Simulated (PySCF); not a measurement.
Intended: hexachlorodisiloxane (Cl6OSi2), singlet, at a GFN2-xTB geometry, PySCF with R2SCAN/STO-3G.

Here is a job for PySCF.
```python
from pyscf import gto, scf, dft

mol = gto.M(
    atom='''
Cl    2.251618    0.115588   -1.777728
Si    1.565282    0.367784    0.079931
Cl    2.564359   -0.722954    1.417208
Cl    1.478914    2.297908    0.587097
O     0.049417   -0.209575    0.101454
Si   -1.550659   -0.429797   -0.049911
Cl   -2.087614    0.283562   -1.836766
Cl   -2.414397    0.574750    1.443541
Cl   -1.828177   -2.399161    0.094182
''',
    basis='sto-3g',
    charge=0,
    spin=0,
    verbose=4,
)

mf = dft.RKS(mol)
mf.xc = 'r2scan'
mf.disp = 'd3-bj'
mf.kernel()
mf.analyze()
```

What the program printed (banner, timings and long lists left out):

```
basis = sto-3g
ecp = {}

******** <class 'pyscf.dft.rks.RKS'> ********
method = RKS
initial guess = minao
damping factor = 0
level_shift factor = 0
DIIS = <class 'pyscf.scf.diis.CDIIS'>
diis_start_cycle = 1
diis_space = 8
diis_damp = 0
SCF conv_tol = 1e-09
SCF conv_tol_grad = None
SCF max_cycles = 50
direct_scf = True
direct_scf_tol = 1e-13
XC library pyscf.dft.libxc version 7.1.2
    S. Lehtola, C. Steigemann, M. J. T. Oliveira, and M. A. L. Marques,  SoftwareX 7, 1–5 (2018)
XC functionals = r2scan
    J. W. Furness, A. D. Kaplan, J. Ning, J. P. Perdew, and J. Sun,  J. Phys. Chem. Lett. 11, 8208–8215 (2020)
    J. W. Furness, A. D. Kaplan, J. Ning, J. P. Perdew, and J. Sun,  J. Phys. Chem. Lett. 11, 9248–9248 (2020)
    J. W. Furness, A. D. Kaplan, J. Ning, J. P. Perdew, and J. Sun,  J. Phys. Chem. Lett. 11, 8208–8215 (2020)
    J. W. Furness, A. D. Kaplan, J. Ning, J. P. Perdew, and J. Sun,  J. Phys. Chem. Lett. 11, 9248–9248 (2020)
radial grids:
    Treutler-Ahlrichs [JCP 102, 346 (1995); DOI:10.1063/1.469408] (M4) radial grids

becke partition: Becke, JCP 88, 2547 (1988); DOI:10.1063/1.454033
pruning grids: <function nwchem_prune>
grids dens level: 3
symmetrized grids: False
atomic radii adjust function: <function treutler_atomic_radii_adjust>
small_rho_cutoff = 0
Set gradient conv threshold to 3.16228e-05
Initial guess from minao.
tot grids = 165728
Traceback (most recent call last):
  File "input.py", line 24, in <module>
  File "<string>", line 2, in kernel
  File "site-packages/pyscf/scf/hf.py", line 2099, in scf
  File "site-packages/pyscf/scf/hf.py", line 133, in kernel
  File "site-packages/pyscf/scf/hf.py", line 311, in energy_tot
  File "site-packages/pyscf/scf/dispersion.py", line 256, in check_disp
ValueError: Unknown dispersion version d3-bj.
```

### Question
Find the mistake and give the fix.

### Answer
The dispersion key is misspelt. The program stops before any SCF cycle: `ValueError: Unknown dispersion version d3-bj.`. Mend: drop it, as the mended run does, or spell it d3bj.
```diff
 mf.xc = 'r2scan'
-mf.disp = 'd3-bj'
 mf.kernel()
```
The mended run converges to -3377.82621 Eh.
